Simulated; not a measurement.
A set of 12 reactions (redistribution), with CCSD(T)/CBS values in kJ/mol:

```tsv
reaction	ΔE
`N[SiH](S)CCl` + `C#C[SiH2][GaH2]` → `N[SiH](S)[GaH2]` + `C#C[SiH2]CCl`	10.3
`[CH3][GeH2][CH]=O` + `[AlH2][BH][GeH3]` → `[CH3][GeH2][BH][AlH2]` + `O=[CH][GeH3]`	7.6
`O[SiH]([SiH3])Cl` + `[SH][Al]([SH])[SH]` → `O[Si]([SiH3])(S)Cl` + `[SH][AlH][SH]`	41.4
`[SH][SnH3]` + `[CH3][In]([Cl])[SeH]` → `[SH][SnH2][SeH]` + `[CH3][InH][Cl]`	33.5
`[CH3][AlH][SiH2]Cl` + `B[CH2][GeH2][F]` → `B[CH2][AlH][CH3]` + `[F][GeH2][SiH2]Cl`	-29.2
`[BH2][AlH][AlH][CH3]` + `CO[SiH2]SC` → `[BH2][AlH][S]C` + `CO[SiH2][AlH][CH3]`	-27.7
`[F][In]([SH])[Br]` + `[SiH3][SeH]` → `[F][InH][SH]` + `[SeH][SiH2]Br`	27.6
`[CH3][AlH][SiH2]Cl` + `F[SiH2]C[SiH3]` → `[CH3][AlH][CH2][SiH2]F` + `[SiH3][SiH2]Cl`	-11.4
`[CH3][Al]([SiH3])[Br]` + `OB[CH2][AlH2]` → `[CH3][Al]([AlH2])[SiH3]` + `OBCBr`	251.6
`[CH3][Sn][OH]` + `[F][Zn-]1[O]C(C(F)(F)F)=CC(C(F)(F)F)=[O+]1` → `[OH][Sn-]1[O]C(C(F)(F)F)=CC(C(F)(F)F)=[O+]1` + `[CH3][Zn][F]`	-56.5
`C[O][In]([OH])[OH]` + `[SiH3][O][Ge][O][SiH3]` → `C[O][In]([OH])[O][SiH3]` + `[OH][Ge][O][SiH3]`	-4.6
`C[CH](C)[AlH][Cl]` + `CC(C)[O][Cd][NH2]` → `CC(C)[O][AlH][Cl]` + `C[CH](C)[Cd][NH2]`	-114.6
```

Computed with an electronic-structure code on PBE0-D4/def2-TZVP structures; ΔE is electronic, products minus reactants. CCSD(T)/CBS adds triple-zeta CCSD(T) − MP2 to the extrapolated MP2 energy (def2 sets, frozen cores). This one scheme is used for every species. Functionals use def2-TZVPP. B3LYP here is the variant with VWN-RPA as its local correlation; programs differ in this. Elements past krypton have def2 core potentials. For Br, Cd, Ga, Ge, In, Se, Sn outer-core shells are correlated without core-valence functions, which leaves a few kJ/mol of doubt a bond. Scalar relativity is left out up to krypton. One conformer a species, not always the lowest. Close contacts that the SMILES don't draw, and that count in the energies: Ga···S 2.70 Å in `N[SiH](S)[GaH2]`.

**Question.** Give the mean, mean absolute and largest difference (level minus CCSD(T)/CBS, kJ/mol) for: r2SCAN-D4, B3LYP-D4, B2PLYP, PBE, r2SCAN, PBE0, B3LYP, HF/def2-TZVPP, SCS-MP2/def2-TZVPP, CCSD(T)/def2-TZVPP, HF/def2-QZVPP, MP2/def2-QZVPP, HF/CBS(def2), CCSD/CBS(def2). (An estimate is asked.)

**Answer.** The program gave:
| level | mean | mean absolute | largest |
| --- | --- | --- | --- |
| r2SCAN-D4 | -2.0 | 3.8 | -12.6 |
| B3LYP-D4 | -2.1 | 3.4 | -15.7 |
| B2PLYP | -0.5 | 2.3 | -6.8 |
| PBE | -3.8 | 6.5 | -19.6 |
| r2SCAN | -1.8 | 3.6 | -11.1 |
| PBE0 | -1.1 | 2.6 | -10.3 |
| B3LYP | -1.2 | 2.8 | -9.2 |
| HF/def2-TZVPP | 8.4 | 9.5 | 36.8 |
| SCS-MP2/def2-TZVPP | 0.5 | 2.4 | -9.4 |
| CCSD(T)/def2-TZVPP | 0.7 | 2.4 | -6.8 |
| HF/def2-QZVPP | 8.6 | 9.5 | 39.7 |
| MP2/def2-QZVPP | -1.0 | 4.0 | 15.3 |
| HF/CBS(def2) | 8.6 | 9.5 | 40.1 |
| CCSD/CBS(def2) | 1.2 | 1.5 | 5.4 |

The largest T1 diagnostic in the set is 0.017, for `C[O][In]([OH])[OH]` (customary mark 0.02).

CCSD(T)/CBS is a level of theory with its own doubt, and the functionals carry their triple-zeta basis error, so these figures describe this set and don't rank the functionals.

Wall-clock times of runs on species here (5 to 17 atoms): PBE0-D4/def2-TZVPP single point (47 runs), 0.75 to 15 s each on 2 to 11 threads, plus one NVIDIA H100 GPU for 5 of the runs; B3LYP-D4/def2-TZVPP single point (47 runs), 1.1 to 23 s each on 2 to 11 threads, plus one NVIDIA H100 GPU for 5 of the runs; CCSD(T)/def2-QZVPP single point (3 runs), 9 to 14 s each on one NVIDIA H100 GPU, with 2 threads; MP2/def2-QZVPP single point (42 runs), 4.1 to 59 s each on 2 to 11 threads, plus one NVIDIA H100 GPU for 9 of the runs; CCSD(T)/def2-TZVPP single point (45 runs), 4.6 s to 17 min each on 2 to 11 threads, plus one NVIDIA H100 GPU for 11 of the runs; PBE0-D4/def2-TZVP vibrational analysis (33 runs), 15 s to 5.8 min each on 2 to 11 threads, plus one NVIDIA H100 GPU for 6 of the runs. They ran on various AMD EPYC, Arm Neoverse and Intel Xeon processors (where recorded). Some hosts and some GPUs were shared with other jobs. The program was a development build.
